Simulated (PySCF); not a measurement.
Radial density of Fr(73+) (francium, charge +73)

B2PLYP, [Ne] 3s2 3p2, high-spin 3P determinant. All numbers are calculated (PySCF 2.14, scalar relativity by spin-free X2C-1e, in an uncontracted even-tempered set (19 s from 24 bohr⁻², ratio 2.2; 14 p from 31 bohr⁻², ratio 2.2; 5 d from 120 bohr⁻², ratio 2.4; 4 f from 180 bohr⁻², ratio 2.4; 4 g from 270 bohr⁻², ratio 2.4)).

```json
{"r (bohr)": "0.0139", "4πr²ρ (e/bohr)": "111.4", "4πr²(ρα − ρβ)": "2.2626"}
{"r (bohr)": "0.0233", "4πr²ρ (e/bohr)": "103.3", "4πr²(ρα − ρβ)": "5.5302"}
{"r (bohr)": "0.0393", "4πr²ρ (e/bohr)": "143.5", "4πr²(ρα − ρβ)": "5.8690"}
{"r (bohr)": "0.0661", "4πr²ρ (e/bohr)": "99.72", "4πr²(ρα − ρβ)": "-0.0187"}
{"r (bohr)": "0.111", "4πr²ρ (e/bohr)": "40.14", "4πr²(ρα − ρβ)": "12.1576"}
{"r (bohr)": "0.187", "4πr²ρ (e/bohr)": "21.85", "4πr²(ρα − ρβ)": "10.6371"}
{"r (bohr)": "0.314", "4πr²ρ (e/bohr)": "0.6953", "4πr²(ρα − ρβ)": "0.3849"}
{"r (bohr)": "0.529", "4πr²ρ (e/bohr)": "0.0001179", "4πr²(ρα − ρβ)": "0.0000"}
```

Densities and radii are taken from the X2C orbitals without a picture-change correction, which distorts them close to the nucleus.

Spin-orbit coupling is strong in this species (close to jj coupling), so the high-spin LS determinant is a model state, not a physical level.

Task: Where is the radial spin density 4πr²(ρα − ρβ) most negative, and why is it negative at all?

Result: Around r = 0.0661 bohr, down to -0.0187 e/bohr: exchange with the open shell polarises the paired shells in an unrestricted calculation.

The PySCF run behind this needed 12 s of wall time on one thread of Arm Neoverse N1. The host was shared, so the time is rough. Work shared with other runs, such as the integrals, isn't counted.
